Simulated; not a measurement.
Relaxation of a periodic cell of 19 atoms, B9HN9 (surface hBN monolayer, adsorbate H), to a largest force component of 0.03 eV/Å in at most 60 steps.

All numbers below come from DFT LDA, scalar-relativistic, plane waves, PAW. Settings: cutoff 420 eV, k mesh 2x2x1, gaussian smearing 0.02 eV, spin collinear.

```xyz
19
Lattice="7.5300 0.0000 0.0000 -3.7650 6.5212 0.0000 0.0000 0.0000 13.0000" Properties=species:S:1:pos:R:3
B 0.000 0.000 1.000
N 1.255 0.725 1.000
B -1.255 2.174 1.000
N 0.000 2.898 1.000
B -2.510 4.347 1.000
N -1.255 5.072 1.000
B 2.510 0.000 1.000
N 3.765 0.725 1.000
B 1.255 2.174 1.000
N 2.510 2.898 1.000
B 0.000 4.347 1.000
N 1.255 5.072 1.000
B 5.020 0.000 1.000
N 6.275 0.725 1.000
B 3.765 2.174 1.000
N 5.020 2.898 1.000
B 2.510 4.347 1.000
N 3.765 5.072 1.000
H -1.336 2.233 2.160
```

Q: Where does it end, and by what steps?

A: The forces met the threshold. Limits of this set-up: slab without dipole correction. After 4 steps the energy has fallen by 0.762 eV; H19 moved furthest, 0.41 Å.

```csv
step,energy less start (eV),largest force component (eV/Å),accepted
0,0.0000,3.617,yes
1,-0.6208,1.674,yes
2,-0.7434,0.615,yes
3,-0.7608,0.107,yes
4,-0.7617,0.010,yes
```

```xyz
19
Lattice="7.5300 0.0000 0.0000 -3.7650 6.5212 0.0000 0.0000 0.0000 13.0000" Properties=species:S:1:pos:R:3
B -0.005 -0.001 0.965
N 1.250 0.728 0.981
B -1.259 2.177 1.196
N 0.012 2.911 0.985
B -2.519 4.352 0.965
N -1.259 5.074 0.981
B 2.506 0.003 0.980
N 3.762 0.728 0.981
B 1.254 2.180 0.965
N 2.506 2.902 0.936
B 0.000 4.352 0.965
N 1.252 5.075 0.937
B 5.017 -0.001 0.965
N 6.271 0.709 0.985
B 3.757 2.180 0.965
N 5.000 2.911 0.985
B 2.506 4.351 0.934
N 3.760 5.075 0.936
H -1.260 2.177 2.556
```

Whether the end is a true minimum wasn't checked by a vibrational analysis.

Run time: 40 s on 2 threads of Arm Neoverse V2, on a shared host, peak memory 0.91 GiB.
